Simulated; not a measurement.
The numbers below are computed, except where a source is named.
Fl, 114 electrons, occupied as [Rn] 5f14 6d10 7p4 (a chosen configuration; the ground configuration is not known). Code: a radial shooting solver on a logarithmic mesh with Libxc functionals. Model: scalar-relativistic Kohn-Sham, PBE, spin-polarised, spherical densities, finite nucleus; open shells are filled with parallel spins first (spin-orbit coupling, left out, can overturn this in heavy ions); Fermi nuclear charge, rms radius 6.1 fm (estimated from 0.836 A^(1/3) + 0.57 fm).

Unscreened Slater integrals over Kohn-Sham orbitals (cm^-1). They are taken over the spin-up orbitals.

integral    value
F0(7p,7p)   61491
F2(7p,7p)   33238
F0(7p,6d)   75706
F2(7p,6d)   25173
G1(7p,6d)   11153
G3(7p,6d)  8867.9
F0(7p,6p)   78100
F2(7p,6p)   17654
G0(7p,6p)  2566.0
G2(7p,6p)  3588.9
F0(6d,6d)  130210
F2(6d,6d)   69622
F4(6d,6d)   46922
F0(6d,6p)  147980
F2(6d,6p)   73809
G1(6d,6p)   83545
G3(6d,6p)   52896
F0(6p,6p)  178730
F2(6p,6p)   98108

Derived for the open shells (J is the average intra-shell exchange parameter used in DFT+U). 7p: J = F2/5 = 6648 cm^-1.

Timing: the calculation behind this took 0.38 s (wall time) on one thread (processor not recorded).
